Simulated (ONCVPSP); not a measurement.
## Plane-wave convergence, ONCV potential for Bk

* Element: berkelium (Bk)
* Generator: ONCVPSP 4.0.1
* Type: optimised norm-conserving Vanderbilt (ONCV)
* Functional: PBEsol
* Relativity: scalar-relativistic
* Frozen core: [Xe] 4f14 5d10 5f8
* Valence charge: 11
* Reference configuration: 6s2 6p6 6d1 7s2
* Partial waves: 6s+7s: rc 2.45 bohr, ncon 4, nbas 8, qcut 5.4 1/bohr, 2 projectors; 6p: rc 2.20 bohr, ncon 5, nbas 8, qcut 6.4 1/bohr, 2 projectors, debl 0.2 Ha; 6d: rc 4.00 bohr, ncon 5, nbas 10, qcut 3.3 1/bohr, 2 projectors, debl 3.8 Ha
* Local potential: polynomial inside 1.45 bohr (lpopt 5, dvloc0 -1 Ha)
* Core correction: polynomial model core, fcfact 0.55

In the p channel the program set the typed energies aside and used -0.976, 0.250 Ha.

**Question.** For each optimised wave give the share of its norm inside rc, the residual kinetic energy above qcut (Ha) and the cutoffs (Ha) for errors of 10, 1, 0.1 and 0.01 mHa per electron.

**Answer.**

```csv
wave,norm inside rc,residual KE,10 mHa,1 mHa,0.1 mHa,0.01 mHa
6s,0.987,3.8e-07,4.0,8.7,10.8,12.6
7s,0.135,1.9e-06,2.9,8.8,11.3,13.3
6p,0.849,1.9e-05,11.5,15.6,18.5,26.5
p projector 2,0.108,1.2e-05,9.7,14.8,18.0,20.8
6d,0.767,4.6e-05,3.3,4.3,5.5,13.8
d projector 2,0.205,2.6e-02,12.8,28.3,31.0,38.1
```

The occupied waves need 16 Ha and 18 Ha for 1 and 0.1 mHa. Note: ghosts flagged at negative energy: s at -14.2 eV; GHOST(+) flagged for d at 72.0 eV, d at 114.5 eV, p at 126.2 eV. A true bound ghost makes a file unfit for plane-wave use. 1 of 4 tests not solved or not reliable.

Run time: the ONCVPSP run behind this took 7.2 s (wall time) on one thread (processor not recorded).
